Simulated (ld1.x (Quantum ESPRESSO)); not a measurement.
## Pseudopotential generation for Sm: PAW, LDA (PZ), scalar-relativistic.

* Element: Sm
* Generator: ld1.x (Quantum ESPRESSO) 7.5
* Type: PAW
* Functional: LDA (PZ)
* Relativity: scalar-relativistic
* Frozen core: [Kr] 4d10 5s2
* Valence charge: 14
* Reference configuration: 4f6 5p6 5d0 6s2 6p0
* Partial waves: 6s (bound): rcut 3.90, rcutus 4.20 bohr; 6s channel at 0.35 Ry: rcut 3.90, rcutus 4.20 bohr; 5p (bound): rcut 2.50, rcutus 2.95 bohr; 6p (bound, empty): rcut 2.50, rcutus 2.95 bohr; 5d (bound, empty): rcut 2.80, rcutus 3.40 bohr; 5d channel at 1.05 Ry: rcut 2.80, rcutus 3.40 bohr; 4f (bound): rcut 0.80, rcutus 0.90 bohr; 4f channel at 0.2 Ry: rcut 0.80, rcutus 0.90 bohr
* Local potential: all-electron potential smoothed inside 3.30 bohr (lloc = -1)
* Core correction: Bessel-smoothed model core inside 0.75 bohr
* Augmentation charge: PSQ, radius 0.55 bohr

All-electron outer shells of the reference configuration (LDA (PZ), scalar-relativistic, ld1.x):

```csv
shell,level (eV),outermost node (bohr),outermost maximum (bohr)
4d,-128.67,0.28,0.59
5s,-43.39,0.69,1.27
5p,-23.32,0.74,1.43
6s,-3.73,1.70,3.62
4f,-2.66,–,0.61
5d,-1.84,0.84,2.19
6p,-1.26,2.06,4.94
```

(1) Is a potential produced?

Answers

(1) No. ld1.x (Quantum ESPRESSO) 7.5 stopped with "new_paw_hamiltonian: negative rho": the spherical valence density built from the smooth waves and the augmentation charge turned negative at some radius.

Timing: the calculation behind this lasted 0.17 s of wall time on one thread (processor not recorded).
